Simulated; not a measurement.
Reactions of ClGaH₄Si (`[SiH3][GaH][Cl]`).

Isolated molecules relaxed with PBE0-D4/def2-TZVP; ΔE leaves out vibrations. CCSD(T)/CBS is the MP2 limit (def2-TZVPP, def2-QZVPP) plus CCSD(T) − MP2 in def2-TZVPP, frozen cores. This one scheme is used for every species. DFT in def2-TZVPP. def2 core potentials past Kr. For Ga, Mo, Se outer-core shells are correlated without core-valence functions, which leaves a few kJ/mol of doubt a bond. Scalar relativity is left out up to krypton. One conformer a species, not always the lowest.

```csv
reaction,ωB97M-V (kJ/mol),CCSD/CBS(def2) (kJ/mol),PBE-D4 (kJ/mol),MP2/CBS(def2) (kJ/mol)
`[SiH3][GaH][Cl]` + `O=C(O)O` → `O=C(O)O[SiH3]` + `[Cl][GaH2]`,-62,-61,-36,-65
`[SiH3][GaH][Cl]` + `NCN` → `NC[NH][GaH][Cl]` + SiH₄,-34,-37,-22,-46
`[SiH3][GaH][Cl]` + `N[SiH](F)[SeH]` → `N[SiH]([SiH3])[SeH]` + `[F][GaH][Cl]`,88,90,75,87
`[SiH3][GaH][Cl]` + CH₃NH₂ → `N[CH2][GaH][SiH3]` + HCl,156,154,150,153
`[SiH3][GaH][Cl]` + `[CH3][Mo](=[S])(=[S])[Cl]` → `[CH3][GaH][SiH3]` + `[S]=[Mo](=[S])([Cl])[Cl]`,23,25,8,-9
```

(1) Give the CCSD(T)/CBS values in the same order. (An estimate is asked.)

Largest T1 diagnostic: 0.025, for `[CH3][Mo](=[S])(=[S])[Cl]`, so its coupled-cluster energy is less sure.

Answers

(1) The calculation gave: -59, -39, 88, 152, 17 kJ/mol.

Wall-clock times of runs on species here (2 to 12 atoms): PBE-D4/def2-TZVPP single point (16 runs), 0.25 to 3.7 s each; PBE0-D4/def2-TZVP vibrational analysis (14 runs), 1.5 s to 3.9 min each. They ran on 2 to 4 threads of various AMD EPYC, Arm Neoverse and Intel Xeon processors (where recorded). Some hosts were shared with other jobs. The program was a development build.
